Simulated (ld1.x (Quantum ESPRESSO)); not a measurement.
## Pseudopotential generation for astatine (At): TM, LDA (PZ), scalar-relativistic.

- Element: astatine (At)
- Generator: ld1.x (Quantum ESPRESSO) 7.5
- Type: norm-conserving Troullier–Martins (Kleinman–Bylander form)
- Functional: LDA (PZ)
- Relativity: scalar-relativistic
- Frozen core: [Xe] 4f14
- Valence charge: 17
- Reference configuration: 5d10 6s2 6p5
- Partial waves: 6p (bound): rc 2.00 bohr; 5d (bound): rc 1.95 bohr; 6s (bound): rc 1.55 bohr
- Local potential: the s channel
- Core correction: Bessel-smoothed model core inside 0.75 bohr

Poles of the logarithmic derivatives, all-electron (AE) and pseudo (PS). s: poles at 0.7 (AE) and 0.6 (PS) Ry. p: poles at 3.2 (AE) and 2.8 (PS) Ry. d: poles at -2.7 (AE) and -2.7 (PS) Ry. Test radius 2.20 bohr.

* Cutoffs needed: 60 Ry and 110 Ry (the cutoffs (Ry, on a coarse ladder) from which the occupation-weighted sum of valence levels, in a spherical-Bessel basis at the reference potential, stays within 10 and 1 mRy of its value at 400 Ry)
* Ghost test: no extra level below or beside the all-electron valence levels (p, d, s, f tested) (spherical-Bessel basis up to 400 Ry, 20 bohr box)
* Configuration tests: 1 of 9 tests not solved or not reliable

The calculation behind this needed 2.6 s (wall time) on one thread (processor not recorded).
